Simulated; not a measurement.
Program: an electronic-structure code. Geometries: PBE0-D4/def2-TZVP. ΔE: electronic, gas phase. CCSD(T)/CBS is the MP2 limit (def2-TZVPP, def2-QZVPP) plus CCSD(T) − MP2 in def2-TZVPP, frozen cores. This one scheme is used for every species. DFT in def2-TZVPP. HSE06 is defined as in plane-wave codes. For Se outer-core shells are correlated without core-valence functions, which leaves a few kJ/mol of doubt a bond. Scalar relativity is left out up to krypton. Each species was taken in one conformer, which may not be the lowest.

Consider the formal exchange of groups at the Se–C bond: `[SiH3]B1NC1[SeH]` + `C#CC` → `C#CC[SeH]` + `[SiH3]B1CN1`.

`[SiH3]B1NC1[SeH]`:

Z-matrix (Å, degrees):
```
Si
B 1 1.988
H 1 1.487 2 112.4
H 1 1.487 2 109.6 3 121.1
H 1 1.488 2 108.9 3 -120.5
N 2 1.350 1 148.4 3 1.4
C 2 1.563 1 152.5 3 170.3
H 6 1.005 2 154.0 1 19.5
Se 7 1.943 2 122.5 1 -67.9
H 7 1.087 2 123.8 1 86.0
H 9 1.470 7 95.9 2 12.4
```

`C#CC`:

```xyz
7

C     1.568    0.124   -0.645
C     0.461    0.036   -0.190
C    -0.875   -0.069    0.360
H     2.549    0.201   -1.049
H    -0.941   -0.899    1.068
H    -1.153    0.847    0.886
H    -1.609   -0.241   -0.430
```

`C#CC[SeH]`:

Cartesian coordinates in Å:
```
C -0.241 2.096 0.230
C 0.034 0.952 -0.007
C 0.345 -0.429 -0.277
Se -0.936 -1.580 0.689
H -0.478 3.113 0.435
H 1.350 -0.674 0.066
H 0.262 -0.644 -1.342
H -0.337 -2.832 0.205
```

`[SiH3]B1CN1`:

Z-matrix (Å, degrees):
```
Si
B 1 1.987
H 1 1.489 2 109.6
H 1 1.489 2 109.8 3 118.4
H 1 1.488 2 112.7 3 -120.7
C 2 1.575 1 153.9 3 -60.7
N 2 1.344 1 146.9 3 119.0
H 6 1.089 2 121.1 1 -78.6
H 6 1.089 2 121.2 1 78.2
H 7 1.003 2 155.9 1 0.3
```

| level | ΔE (kJ/mol) | difference from CCSD(T)/CBS |
| --- | --- | --- |
| HSE06-D4 | 26.2 | 1.2 |
| r2SCAN | 27.3 | 2.3 |
| RPA@PBE/def2-TZVPP | 20.6 | -4.4 |
| MP2/def2-SVP | 27.3 | 2.3 |
| CCSD/def2-SVP | 24.6 | -0.4 |
| CCSD/def2-TZVPP | 22.3 | -2.7 |
| CCSD(T)/def2-TZVPP | 23.6 | -1.4 |
| HF/def2-QZVPP | 19.9 | -5.1 |
| SCS-MP2/def2-QZVPP | 23.2 | -1.8 |
| CCSD/CBS(def2) | 23.7 | -1.3 |
| CCSD(T)/CBS | 25.0 | 0 |

Largest T1 diagnostic among the species: 0.014.

Leaving LDA and LC-ωPBE aside and taking each functional with its dispersion term where it has one, the values, not all of them listed here, spread over 4.5 kJ/mol, from B2PLYP to r2SCAN-D4. LDA lies +3.7 kJ/mol from PBE without D4. In def2-TZVPP, CCSD(T) changes the Hartree–Fock value by +3.6 kJ/mol (the triples alone add +1.3 kJ/mol) and MP2 changes it by +4.7 kJ/mol.

CCSD(T)/CBS has its own doubt, a few kJ/mol and more with outer-core shells, so smaller differences from it don't rank the levels.

Wall times of runs on species here (7 to 11 atoms): LC-wPBE/def2-TZVPP single point (4 runs), 0.75 to 3.3 s each; PBE0-D4/def2-TZVPP single point (4 runs), 0.75 to 3.7 s each; r2SCAN-D4/def2-TZVPP single point (4 runs), 1.4 to 6.5 s each; PBE0-D4/def2-TZVP relaxation (4 runs), 4.9 to 41 s each; CCSD(T)/def2-TZVPP single point (4 runs), 7 s to 1.9 min each; PBE0-D4/def2-TZVP vibrational analysis (4 runs), 21 s to 2.4 min each. They ran on 2 to 4 threads of Arm Neoverse V1 (where recorded). Some hosts were shared, so the times are rough. The program was a development build.
